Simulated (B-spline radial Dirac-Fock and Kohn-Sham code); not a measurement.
## 6p3/2 photoionisation of Am near threshold

System: neutral americium, configuration 1s2 2s2 2p6 3s2 3p6 3d10 4s2 4p6 4d10 4f14 5s2 5p6 5d10 5f7 6s2 6p6 7s2. The computed 6p3/2 threshold is 24.10 eV; without correlation, outer thresholds are uncertain by 1 to 2 eV. With an open shell the threshold is an average over the terms of the final ion.

Level of theory: independent-particle photoionisation in a Dirac-Hartree-Slater potential with a Latter tail, all multipoles, thresholds from Dirac-Fock ΔSCF; a B-spline atomic structure program. Interchannel coupling and autoionising resonances are not included, so magnitudes near threshold are approximate.

Problem. How do σ and β run from threshold to 400 eV kinetic energy?

Solution. The cross section shows no minimum in this range. It is largest at the lowest energy, 22.2 Mb. β ranges from -0.31 (at 163.6 eV) to 1.98.

```
kinetic energy (eV)  σ (Mb)      β
                1.5    22.2   1.27
                2.3    18.8   1.41
                3.7    15.1   1.58
                5.7    11.2   1.74
                9.0    7.65   1.89
               14.0    4.65   1.98
               21.9    2.46   1.94
               34.2    1.13   1.66
               53.5   0.485   1.08
               83.7   0.221   0.27
              130.9   0.115  -0.27
              204.6  0.0665  -0.22
              319.9  0.0399   0.13
```
